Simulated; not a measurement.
# One step, several reactants

Four-centre ligand exchange: in every member these bonds form or tighten: H–H, O–Si; these break or loosen: H–O, H–Si. Only the spectator groups change.

Gas-phase electronic energies, without zero-point energy, by CCSD(T) at an estimated basis limit (MP2 extrapolated from triple and quadruple zeta, plus CCSD(T) − MP2 in triple zeta); the program, def2-TZVPP and QZVPP, frozen cores, on PBE0-D4/def2-TZVP structures. Extrapolation: Hartree–Fock as exp(−7.88 √X), correlation as X^−2.97. All energies, in eV, count from the separated reactants, without counterpoise correction; the start and end structures are the complexes reached by relaxing down from the saddle, and deeper ones may exist. Brackets give SMILES, or, where every atom is bracketed, only which atoms are joined. Steps whose reference was doubtful or whose search ended elsewhere are left out.

| reactants | products | start structure | saddle | end structure | saddle by PBE-D4/TZ |
| --- | --- | --- | --- | --- | --- |
| SiH₃Cl ([SiH3][Cl]) + H₂O | SiH₃ClO ([OH][SiH2][Cl]) + H₂ | -0.151 | ? | -0.866 | 1.238 |
| SiH₂F₂ ([F][SiH2][F]) + H₂O | SiH₂OF₂ ([OH][SiH]([F])[F]) + H₂ | -0.147 | 1.424 | -1.085 | 1.056 |
| SiH₃Cl ([SiH3][Cl]) + CH₄O ([CH3][OH]) | CH₅ClOSi ([CH3][O][SiH2][Cl]) + H₂ | -0.213 | 1.433 | -0.854 | 1.077 |
| CH₄O ([CH3][OH]) + SiH₄ | CH₆OSi ([CH3][O][SiH3]) + H₂ | -0.102 | 1.556 | -0.723 | 1.223 |
| Si₂H₆O ([SiH3][O][SiH3]) + H₂O | Si₂H₆O₂ ([OH][SiH2][O][SiH3]) + H₂ | -0.119 | 1.569 | -0.984 | 1.166 |

Question: Fit a straight line of the saddle against the PBE-D4 saddle to the 4 complete rows, and use it to predict the missing value.

Answer: Means: x̄ = 1.131, ȳ = 1.496. Σ(x − x̄)(y − ȳ) = 0.01688 and Σ(x − x̄)² = 0.01823, so the slope is 0.926 (correlation 0.93). For x = 1.238: y = 1.496 + 0.926 × (1.238 − (1.131)) = 1.595 eV. The calculation gives 1.646 eV, so the line misses by 0.051 eV (this x lies outside the fitted range).

Above its own start structure that saddle lies 1.797 eV.

Question: How do the PBE-D4 saddles lie against the coupled-cluster estimate?

Answer: All lower, by 0.334 to 0.408 eV.

The T1 diagnostic stays at or below 0.013.

For scale, one of the runs: CCSD(T)/def2-TZVPP, 258 basis functions, launched by `dft run in.yaml --threads 4 --pin off --events-out ev --progress --plain --max-ram 9574MiB`. Hardware: 4 CPU threads of an Intel Xeon, shared host. Wall time 2.6 min; peak host memory 5.7 GiB.
